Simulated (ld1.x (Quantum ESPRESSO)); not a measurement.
Gd (Z = 64): ultrasoft pseudisation with PBEsol, scalar-relativistic reference atom.

ld1.x (Quantum ESPRESSO) 7.5 input, shortened:

```
&input
   title='Gd', zed=64., rel=1, dft='PBESOL', iswitch=3,
   config='[Xe] 4f7 5d1 6s2 6p0'
 /
 &inputp
   pseudotype=3, tm=.true., lloc=-1, rcloc=2.00,
   nlcc=.true., new_core_ps=.true., rcore=1.45
 /
8
5S  1  0   2.00   0.00  1.70  2.00  0.0
6S  2  0   2.00   0.00  1.70  2.00  0.0
5P  2  1   6.00   0.00  2.75  3.05  0.0
6P  3  1   0.00   0.00  2.75  3.05  0.0
5D  3  2   1.00   0.00  2.65  3.45  0.0
5D  3  2   0.00   3.90  2.65  3.45  0.0
4F  4  3   7.00   0.00  1.50  1.60  0.0
4F  4  3   0.00   0.60  1.50  1.60  0.0
 &test
   configts(1)='4f7 5s2 5p6 5d1 6s2 6p0'
 /
```

All-electron outer shells of the reference configuration (PBEsol, scalar-relativistic, ld1.x):

```csv
shell,level (eV),outermost node (bohr),outermost maximum (bohr)
4p,-276.08,0.29,0.54
4d,-147.59,0.27,0.56
5s,-49.77,0.65,1.20
5p,-27.28,0.70,1.35
4f,-8.73,–,0.56
6s,-4.15,1.60,3.37
5d,-2.56,0.79,1.97
6p,-1.31,1.92,4.55
```

Does the generator finish with these settings?

No. ld1.x (Quantum ESPRESSO) 7.5 stopped with "chargeps: negative rho": the pseudo-density turned negative during the self-consistent test, most likely because a state had been found with a wrong node count and its wave set to zero before. Before that it printed "Warning: n=2, l=1 expected 0 nodes, found 1".

Timing: the calculation behind this lasted 1.1 s of wall time on one thread (processor not recorded).
